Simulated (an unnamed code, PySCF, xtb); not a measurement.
Energy difference R1 + R2 → P1, each structure at its B3LYP-D3(BJ)/def2-TZVP stationary point, reached from a drawn start (curvature not checked).
P1, H6OSi (SMILES O.[SiH4]) (charge 0, multiplicity 1):
```xyz
8

Si    -0.536    -0.856    -0.690
H      0.937    -0.824    -0.837
H     -1.074    -1.814    -1.689
H     -1.106     0.478    -0.979
H     -0.916    -1.312     0.661
O      0.628     1.217     1.344
H      1.578     1.061     1.310
H      0.490     2.050     0.880
```
R1, SiH4 (SMILES [SiH4]) (charge 0, multiplicity 1, Z-matrix in Å and degrees):
```
Si
H 1 1.4800
H 1 1.4800 2 109.47
H 1 1.4800 2 109.47 3 -120.00
H 1 1.4800 2 109.47 3 120.00
```
R2, H2O (SMILES O) (charge 0, multiplicity 1):
```
atom   x (Å)    y (Å)    z (Å)
----  ------  -------  -------
O     0.0000   0.0000   0.3896
H     0.0000   0.7650  -0.1949
H     0.0000  -0.7650  -0.1949
```

```tsv
level	reaction energy (kcal/mol)	minus CCSD(T)/CBS(aug-cc-pV(T+d)Z, aug-cc-pV(Q+d)Z)
GFN2-xTB	-1.45	0.12
HF/aug-cc-pV(D+d)Z	-0.18	1.39
BLYP-D3(BJ)/def2-TZVPPD	-1.25	0.32
r2SCAN/def2-TZVPPD	-1.51	0.07
B3LYP-D4/def2-TZVPPD	-1.34	0.23
PBE0-D3(BJ)/def2-TZVPPD	-1.64	-0.06
PBE0-D4/def2-TZVPPD	-1.55	0.03
BHLYP/def2-TZVPPD	-0.75	0.82
BHLYP-D3(BJ)/def2-TZVPPD	-1.73	-0.16
BHLYP-D4/def2-TZVPPD	-1.61	-0.03
CAM-B3LYP/def2-TZVPPD	-0.89	0.68
CAM-B3LYP-D3(BJ)/def2-TZVPPD	-1.58	-0.01
B2PLYP-D4/def2-TZVPPD	-1.31	0.26
SCS-MP2/aug-cc-pV(D+d)Z	-1.54	0.03
SCS-MP2/aug-cc-pV(T+d)Z	-1.36	0.22
CCSD/aug-cc-pV(D+d)Z	-1.65	-0.08
CCSD/aug-cc-pV(T+d)Z	-1.49	0.08
CCSD(T)/aug-cc-pV(D+d)Z	-1.91	-0.33
CCSD(T)/aug-cc-pV(T+d)Z	-1.75	-0.18
CCSD(T)/CBS(aug-cc-pV(T+d)Z, aug-cc-pV(Q+d)Z)	-1.57	0.00
```

 The comparison column counts from a level with limits of its own.

P less R. No zero-point or thermal terms. One arrangement of each flexible species, with no search for the lowest. No counterpoise correction.

Correlated levels freeze the cores. CBS: X⁻³ extrapolation of the correlation energy, Hartree–Fock from the larger set.

Codes used: unnamed code (Gaussian orbitals); PySCF for the D3/D4 terms; xtb for the GFN methods. All values are computed, each at the level named.

The unnamed code is a program for electronic structure.
